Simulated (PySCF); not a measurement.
Finite-field polarisability of Rb- (rubidium, charge -1)

[Kr] 5s2, closed-shell 1S. Computed with PySCF 2.14 in aug-cc-pVDZ-X2C, with the spin-free X2C one-electron Hamiltonian (Gaussian nucleus). Frozen: [Kr]. Energy changes in a uniform field (μhartree):

| axis | F (au) | HF | MP2 | CCSD | CCSD(T) |
| --- | --- | --- | --- | --- | --- |
| x | 0.00029 | -97.050 | -89.309 | -83.049 | -83.049 |
| x | 0.00058 | -390.473 | -360.691 | -335.566 | -335.566 |

(1) Derive α along x at CCSD(T) from the two fields.

(2) And the mean polarisability at each level?

The polarisability of an anion needs two sets of diffuse s and p functions; this basis lacks them, so these values show the method and not the converged property.

A double-zeta set is small for polarisabilities.

Results:

(1) With ΔE = −αF²/2 − γF⁴/24, α = −(16 ΔE(F) − ΔE(2F))/(6F²) = 1968 bohr³.

(2) HF 2303, MP2 2117, CCSD 1968, CCSD(T) 1968 bohr³.
